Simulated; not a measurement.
Fl, 114 electrons, occupied as [Rn] 5f14 6d(3/2: 4, 5/2: 5) 7s2 7p(1/2: 2, 3/2: 1) (a chosen configuration; the ground configuration is not known).

All-electron calculation, Dirac Kohn-Sham, relativistic LDA (MacDonald-Vosko exchange, VWN5 correlation), spin-unpolarised, spherical densities, finite nucleus; Fermi nuclear charge, rms radius 6.1 fm (estimated from 0.836 A^(1/3) + 0.57 fm). Program: a radial shooting solver on a logarithmic mesh with Libxc functionals.

Energy parts (hartree):
| part | energy |
|---|---|
| total | -49559.3506 |
| kinetic | 71725.5608 |
| electron-nucleus | -138308.3337 |
| Hartree | 17564.7039 |
| exchange-correlation | -541.2818 |

Orbitals (lengths in bohr, moments of r in powers of bohr; r(max) is where P^2 peaks):
1s1/2: occ. 2; eigenvalue (hartree) -7315.024; r(max) 0.005067; <r^2> 0.0001339; <1/r> 193.2; <r> 0.009552
2s1/2: occ. 2; eigenvalue (hartree) -1499.824; r(max) 0.03366; <r^2> 0.001893; <1/r> 52.10; <r> 0.03912
2p1/2: occ. 2; eigenvalue (hartree) -1464.088; r(max) 0.02166; <r^2> 0.001207; <1/r> 52.98; <r> 0.03018
2p3/2: occ. 4; eigenvalue (hartree) -1031.767; r(max) 0.03399; <r^2> 0.002351; <1/r> 29.26; <r> 0.04385
3s1/2: occ. 2; eigenvalue (hartree) -404.0405; r(max) 0.09716; <r^2> 0.01255; <1/r> 18.17; <r> 0.1039
3p1/2: occ. 2; eigenvalue (hartree) -386.1087; r(max) 0.08807; <r^2> 0.01090; <1/r> 18.29; <r> 0.09580
3p3/2: occ. 4; eigenvalue (hartree) -281.0656; r(max) 0.1119; <r^2> 0.01685; <1/r> 11.96; <r> 0.1201
3d3/2: occ. 4; eigenvalue (hartree) -252.6522; r(max) 0.08431; <r^2> 0.01228; <1/r> 11.87; <r> 0.1022
3d5/2: occ. 6; eigenvalue (hartree) -234.9677; r(max) 0.09008; <r^2> 0.01378; <1/r> 10.96; <r> 0.1088
4s1/2: occ. 2; eigenvalue (hartree) -116.5345; r(max) 0.2152; <r^2> 0.05637; <1/r> 7.711; <r> 0.2229
4p1/2: occ. 2; eigenvalue (hartree) -107.6149; r(max) 0.2091; <r^2> 0.05442; <1/r> 7.659; <r> 0.2180
4p3/2: occ. 4; eigenvalue (hartree) -77.47201; r(max) 0.2526; <r^2> 0.07827; <1/r> 5.504; <r> 0.2623
4d3/2: occ. 4; eigenvalue (hartree) -63.53591; r(max) 0.2383; <r^2> 0.07389; <1/r> 5.343; <r> 0.2532
4d5/2: occ. 6; eigenvalue (hartree) -58.72722; r(max) 0.2493; <r^2> 0.08059; <1/r> 5.017; <r> 0.2648
4f5/2: occ. 6; eigenvalue (hartree) -40.35365; r(max) 0.2028; <r^2> 0.06843; <1/r> 4.812; <r> 0.2436
4f7/2: occ. 8; eigenvalue (hartree) -38.92343; r(max) 0.2075; <r^2> 0.07135; <1/r> 4.690; <r> 0.2490
5s1/2: occ. 2; eigenvalue (hartree) -30.87012; r(max) 0.4273; <r^2> 0.2161; <1/r> 3.572; <r> 0.4392
5p1/2: occ. 2; eigenvalue (hartree) -26.81779; r(max) 0.4300; <r^2> 0.2229; <1/r> 3.478; <r> 0.4450
5p3/2: occ. 4; eigenvalue (hartree) -18.02970; r(max) 0.5111; <r^2> 0.3170; <1/r> 2.639; <r> 0.5314
5d3/2: occ. 4; eigenvalue (hartree) -12.11243; r(max) 0.5261; <r^2> 0.3541; <1/r> 2.441; <r> 0.5590
5d5/2: occ. 6; eigenvalue (hartree) -10.87501; r(max) 0.5487; <r^2> 0.3867; <1/r> 2.305; <r> 0.5843
6s1/2: occ. 2; eigenvalue (hartree) -5.95739; r(max) 0.8408; <r^2> 0.8789; <1/r> 1.601; <r> 0.8884
6p1/2: occ. 2; eigenvalue (hartree) -4.45353; r(max) 0.8782; <r^2> 0.9914; <1/r> 1.494; <r> 0.9418
5f5/2: occ. 6; eigenvalue (hartree) -3.82199; r(max) 0.5842; <r^2> 0.5144; <1/r> 1.951; <r> 0.6662
5f7/2: occ. 8; eigenvalue (hartree) -3.55075; r(max) 0.5963; <r^2> 0.5390; <1/r> 1.899; <r> 0.6819
6p3/2: occ. 4; eigenvalue (hartree) -2.53398; r(max) 1.067; <r^2> 1.516; <1/r> 1.136; <r> 1.164
6d3/2: occ. 4; eigenvalue (hartree) -0.78651; r(max) 1.250; <r^2> 2.463; <1/r> 0.8887; <r> 1.467
6d5/2: occ. 5; eigenvalue (hartree) -0.62178; r(max) 1.324; <r^2> 2.850; <1/r> 0.8233; <r> 1.575
7s1/2: occ. 2; eigenvalue (hartree) -0.59087; r(max) 1.883; <r^2> 5.224; <1/r> 0.6031; <r> 2.154
7p1/2: occ. 2; eigenvalue (hartree) -0.26640; r(max) 2.182; <r^2> 8.009; <1/r> 0.4875; <r> 2.643
7p3/2: occ. 1; eigenvalue (hartree) -0.10377; r(max) 3.011; <r^2> 16.90; <1/r> 0.3304; <r> 3.811

The highest occupied level is 7p3/2 at -2.824 eV. The density falls to 0.001 e/bohr^3 at r = 4.75 bohr. Summed over all electrons, <r^2> = 93.11 bohr^2, which gives a Langevin (diamagnetic) susceptibility term of -73.7 x 10^-6 cm^3/mol. The electron density at the nucleus is 4.096e+07 e/bohr^3.

Timing: the run behind this took 0.22 s (wall time) on one thread (processor not recorded).
